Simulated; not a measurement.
Reactions of C$_{2}$H$_{2}$N$_{2}$Si (`N#C[SiH2]C#N`).

Computed with an electronic-structure code on PBE0-D4/def2-TZVP structures; ΔE is electronic, products minus reactants. CBS: MP2 limit from def2 TZ/QZ plus the TZ coupled-cluster correction, frozen cores. This one scheme is used for every species. Elements past krypton have def2 core potentials. For Ga, In outer-core shells are correlated without core-valence functions, which leaves a few kJ/mol of doubt a bond. Scalar relativity is left out up to krypton. Each species was taken in one conformer, which may not be the lowest.

| reaction | CCSD(T)/CBS(def2) (kcal/mol) |
| --- | --- |
| `N#C[SiH2]C#N` + `[OH][InH][F]` → `N#C[O][InH][F]` + `N#C[SiH3]` | 19.2 |
| `N#C[SiH2]C#N` + `C[SiH]1CS1` → `C[SiH2]C#N` + `N#C[SiH]1CS1` | -2.1 |
| `N#C[SiH2]C#N` + `[GaH3]` → `N#C[SiH2][GaH2]` + `C#N` | 0.2 |
| `N#C[SiH2]C#N` + `[Cl][InH2]` → `N#C[SiH2]Cl` + `N#[C][InH2]` | 4.4 |
| `N#C[SiH2]C#N` + `CC(C)C` → `CC(C)(C)C#N` + `N#C[SiH3]` | ? |
| `N#C[SiH2]C#N` + ethane → `CC[SiH2]C#N` + `C#N` | ? |
| `N#C[SiH2]C#N` + `C1CCCC1` → `N#C[SiH3]` + `N#CC1CCCC1` | 5.2 |
| `N#C[SiH2]C#N` + `C[SiH2][GaH2]` → `N#C[SiH2][GaH2]` + `C[SiH2]C#N` | -7.1 |
| `N#C[SiH2]C#N` + ethanol → `CCOC#N` + `N#C[SiH3]` | 22.4 |
| `N#C[SiH2]C#N` + diethyl ether → `C[SiH2]C#N` + `CCOCC#N` | ? |

Problem. Fill in the missing values. (Best estimate.)

Solution. The program gave: `N#C[SiH2]C#N` + `CC(C)C` → `CC(C)(C)C#N` + `N#C[SiH3]`: +5.6 kcal/mol; `N#C[SiH2]C#N` + ethane → `CC[SiH2]C#N` + `C#N`: +5.7 kcal/mol; `N#C[SiH2]C#N` + diethyl ether → `C[SiH2]C#N` + `CCOCC#N`: +0.4 kcal/mol.

Largest T1 diagnostic: 0.017, for `N#C[O][InH][F]`.

Wall times of runs on species here (3 to 16 atoms): PBE0-D4/def2-TZVP relaxation (24 runs), 1.3 s to 2.6 min each on 2 to 4 threads, plus one NVIDIA H100 GPU for 3 of the runs; PBE0-D4/def2-TZVP vibrational analysis (22 runs), 3.6 s to 5.7 min each on 2 to 4 threads, plus one NVIDIA H100 GPU for 2 of the runs. They ran on various AMD EPYC, Arm Neoverse and Intel Xeon processors (where recorded). Some hosts and some GPUs were shared with other jobs. The program was a development build.
